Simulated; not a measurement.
One composition, many first guesses: C3H10Si, drawn as CC[SiH2]C. Multiplicity 1 throughout.

Atoms are numbered as in this geometry, which each start damages in one way:

```xyz
14

C      1.5693     0.5386    -0.6602
C      0.9766     0.2337     0.7094
Si    -0.5361    -0.8648     0.5662
C     -1.8995     0.0289    -0.3449
H      2.4772     1.1660    -0.5385
H      0.8385     1.0949    -1.2844
H      1.8559    -0.4024    -1.1765
H      1.7346    -0.2853     1.3328
H      0.6882     1.1811     1.2114
H     -0.1860    -2.0969    -0.1557
H     -1.0074    -1.2094     1.9154
H     -2.1311     0.9798     0.1774
H     -2.8059    -0.6100    -0.3693
H     -1.5744     0.2456    -1.3829
```
Charge 0, spin multiplicity 1.

The numbers are results of B3LYP (VWN5)/def2-TZVP, restricted as run, not measurements.

```json
[
 {"": "A", "start": "all coordinates scaled by 1.20", "first stationary point": "minimum", "final structure": "same bonds", "point group": "C1", "ΔE (kcal/mol)": "0.0"},
 {"": "B", "start": "all coordinates scaled by 1.40", "first stationary point": "minimum", "final structure": "same bonds", "point group": "C1", "ΔE (kcal/mol)": "0.0"},
 {"": "C", "start": "positions of C2 and Si3 exchanged", "first stationary point": "minimum", "final structure": "same compound, but the chain now runs C1-Si3-C2-C4, with H8 and H9 on Si3 and H10 and H11 on C2", "point group": "C1", "ΔE (kcal/mol)": "0.0"},
 {"": "D", "start": "all coordinates scaled by 0.85", "first stationary point": "minimum", "final structure": "same bonds", "point group": "C1", "ΔE (kcal/mol)": "0.0"},
 {"": "E", "start": "every atom displaced at random, sigma 0.10 A", "first stationary point": "minimum", "final structure": "same bonds", "point group": "C1", "ΔE (kcal/mol)": "0.0"},
 {"": "F", "start": "bond C2-H9 stretched by 1.4 A", "first stationary point": "minimum", "final structure": "same bonds", "point group": "C1", "ΔE (kcal/mol)": "0.0"},
 {"": "G", "start": "H11 moved onto C4", "first stationary point": "minimum of the loosely bound pieces", "final structure": "complex of C2H6Si + CH4 (closest contact H···H 2.7 Å), C.CC[SiH]", "point group": "C1", "ΔE (kcal/mol)": "49.6"}
]
```

ΔE is the electronic energy of the final structure above the lowest one found. Bonds are judged by distance (1.2 times the sum of covalent radii, 1.32 for bridging hydrogen, 1.5 where pieces are held stiffly; atoms across a flat four-ring of two O, N, S or halogen bridges, and doubly bridged s-block atoms, are not joined). These are local relaxations, not a global search.
G: Distances between the pieces and their soft modes are only loosely converged.
